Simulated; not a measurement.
The numbers below are computed, except where a source is named.
Species: Cf0.875+. Configuration: [Hg] 5f10 6p(up 3, down 2.125) 7s2 (fractional occupations, a model configuration).

Code: a radial shooting solver on a logarithmic mesh with Libxc functionals. Model: scalar-relativistic Kohn-Sham, LDA (Slater exchange, Perdew-Wang correlation), spin-polarised, spherical densities, point nucleus; open shells are filled with parallel spins first (spin-orbit coupling, left out, can overturn this in heavy ions).

Energy parts (Ry):
| part | energy |
|---|---|
| total | -65857.8460 |
| kinetic | 79967.7066 |
| electron-nucleus | -169021.4712 |
| Hartree | 24224.4271 |
| exchange-correlation | -1028.5085 |

Orbitals (lengths in bohr, moments of r in powers of bohr; r(max) is where P^2 peaks; r(90%) holds 90 % of the orbital's charge):
| orbital | occ. | eigenvalue (Ry) | <1/r> | r(90%) | <r> | r(max) |
|---|---|---|---|---|---|---|
| 1s up | 1 | -9977.192 | 138.9 | 0.0231 | 0.01237 | 0.007190 |
| 1s down | 1 | -9977.189 | 138.9 | 0.0231 | 0.01237 | 0.007190 |
| 2s up | 1 | -1912.636 | 32.73 | 0.0814 | 0.05192 | 0.04364 |
| 2s down | 1 | -1912.632 | 32.73 | 0.0814 | 0.05192 | 0.04364 |
| 2p up | 3 | -1548.684 | 26.20 | 0.0809 | 0.04937 | 0.03807 |
| 2p down | 3 | -1548.680 | 26.20 | 0.0809 | 0.04937 | 0.03807 |
| 3s up | 1 | -492.9438 | 11.97 | 0.197 | 0.1342 | 0.1241 |
| 3s down | 1 | -492.9052 | 11.97 | 0.197 | 0.1342 | 0.1241 |
| 3p up | 3 | -393.5282 | 10.16 | 0.210 | 0.1401 | 0.1287 |
| 3p down | 3 | -393.4878 | 10.16 | 0.210 | 0.1401 | 0.1287 |
| 3d up | 5 | -316.1599 | 9.353 | 0.198 | 0.1279 | 0.1055 |
| 3d down | 5 | -316.1267 | 9.354 | 0.198 | 0.1279 | 0.1055 |
| 4s up | 1 | -130.5226 | 5.242 | 0.413 | 0.2888 | 0.2755 |
| 4s down | 1 | -130.4926 | 5.242 | 0.413 | 0.2888 | 0.2755 |
| 4p up | 3 | -98.17185 | 4.518 | 0.453 | 0.3142 | 0.2980 |
| 4p down | 3 | -98.14357 | 4.518 | 0.453 | 0.3142 | 0.2980 |
| 4d up | 5 | -68.74428 | 4.078 | 0.479 | 0.3249 | 0.3004 |
| 4d down | 5 | -68.71324 | 4.078 | 0.479 | 0.3248 | 0.3005 |
| 4f up | 7 | -38.58432 | 3.741 | 0.485 | 0.3157 | 0.2574 |
| 4f down | 7 | -38.54251 | 3.741 | 0.485 | 0.3157 | 0.2575 |
| 5s up | 1 | -30.33438 | 2.416 | 0.830 | 0.5887 | 0.5627 |
| 5s down | 1 | -30.21234 | 2.420 | 0.829 | 0.5880 | 0.5623 |
| 5p up | 3 | -20.02090 | 2.055 | 0.948 | 0.6674 | 0.6297 |
| 5p down | 3 | -19.87093 | 2.059 | 0.947 | 0.6664 | 0.6290 |
| 5d up | 5 | -10.06127 | 1.721 | 1.12 | 0.7740 | 0.7044 |
| 5d down | 5 | -9.88733 | 1.725 | 1.12 | 0.7727 | 0.7033 |
| 5f up | 7 | -1.07062 | 1.154 | 1.86 | 1.160 | 0.8725 |
| 5f down | 3 | -0.89049 | 1.142 | 1.92 | 1.182 | 0.8709 |
| 6s up | 1 | -4.92774 | 1.026 | 1.84 | 1.292 | 1.183 |
| 6s down | 1 | -4.74436 | 1.022 | 1.85 | 1.298 | 1.184 |
| 6p up | 3 | -2.51036 | 0.7961 | 2.35 | 1.624 | 1.433 |
| 6p down | 2.125 | -2.36394 | 0.7850 | 2.39 | 1.646 | 1.441 |
| 7s up | 1 | -0.75514 | 0.3700 | 4.88 | 3.383 | 2.972 |
| 7s down | 1 | -0.72842 | 0.3608 | 4.99 | 3.457 | 3.036 |

The highest occupied level is 7s down at -9.911 eV. Spin moment in Bohr magnetons: 4.875. Summed over all electrons, <r^2> = 76.82 bohr^2, which gives a Langevin (diamagnetic) susceptibility term of -60.8 x 10^-6 cm^3/mol. The density falls to 0.001 e/bohr^3 at r = 4.76 bohr.

Cost: the calculation behind this took 0.42 s (wall time) on one thread (processor not recorded).
